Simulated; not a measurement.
Computed with an electronic-structure code on PBE0-D4/def2-TZVP structures; ΔE is electronic, products minus reactants. CCSD(T)/CBS adds triple-zeta CCSD(T) − MP2 to the extrapolated MP2 energy (def2 sets, frozen cores). This one scheme is used for every species, atoms too. For atomizations the MP2-based limit and the directly extrapolated one differ by several kJ/mol either way, and by 10 to 25 for some Ge, Se and Sn compounds, so smaller differences from it don't rank the levels. DFT in def2-TZVPP. B3LYP here is the variant with VWN-RPA as its local correlation; programs differ in this. HSE06 is defined as in plane-wave codes. Open shells (•) are unrestricted, without spin–orbit coupling. Spin–orbit coupling would lower the free atoms: a little for B, C, O. One conformer a species, not always the lowest. Close contacts that the SMILES don't draw, and that count in the energies: N···B 1.74 Å in `CB[C@@H]1O[C@@H]1N`.

Consider the atomization: `CB[C@@H]1O[C@@H]1N` → B• + 3 C• + 8 H• + N• + O•.

Task: What is ΔE at CCSD(T)/CBS? (Best estimate.)

Result: the program gave: +5451.6 kJ/mol.

Task: What do these levels give: PBE-D4, CAM-B3LYP-D4, B2PLYP, B3LYP, r2SCANh, HSE06, HF/def2-SVP, MP2/def2-SVP, HF/def2-QZVPP, SCS-MP2/def2-QZVPP, HF/CBS(def2), MP2/CBS(def2)? (Estimate.)

Result: the program gave: PBE-D4 5638.5, CAM-B3LYP-D4 5498.8, B2PLYP 5410.5, B3LYP 5425.0, r2SCANh 5447.2, HSE06 5505.3, HF/def2-SVP 3950.2, MP2/def2-SVP 5281.4, HF/def2-QZVPP 3881.7, SCS-MP2/def2-QZVPP 5478.4, HF/CBS(def2) 3882.6, MP2/CBS(def2) 5561.1 kJ/mol.

Largest T1 diagnostic among the species: 0.014.

Leaving LDA and LC-ωPBE aside and taking each functional with its dispersion term where it has one, the values, not all of them listed here, spread over 353.6 kJ/mol, from BHLYP-D4 to PBE-D4. LDA lies +743.9 kJ/mol from PBE without D4, its usual overbinding. From r2SCAN to r2SCAN0 (25 % exact exchange), in def2-TZVPP and without D4, ΔE moves by −89.5 kJ/mol: exact exchange takes away binding that semilocal exchange gives to molecules. In def2-TZVPP, CCSD(T) changes the Hartree–Fock value by +1438.5 kJ/mol (the triples alone add +91.3 kJ/mol) and MP2 changes it by +1548.1 kJ/mol; breaking electron pairs costs correlation energy, which Hartree–Fock lacks.

Wall times of runs on species here (14 atoms): LC-wPBE/def2-TZVPP single point, 3.4 s; PBE0-D4/def2-TZVPP single point, 3.9 s; CAM-B3LYP-D4/def2-TZVPP single point, 4.4 s; CCSD(T)/def2-SVP single point, 13 s; MP2/def2-QZVPP single point, 42 s; CCSD(T)/def2-TZVPP single point, 17 min. They ran on 4 threads of Arm Neoverse V2. The hosts were shared with other jobs. The program was a development build.
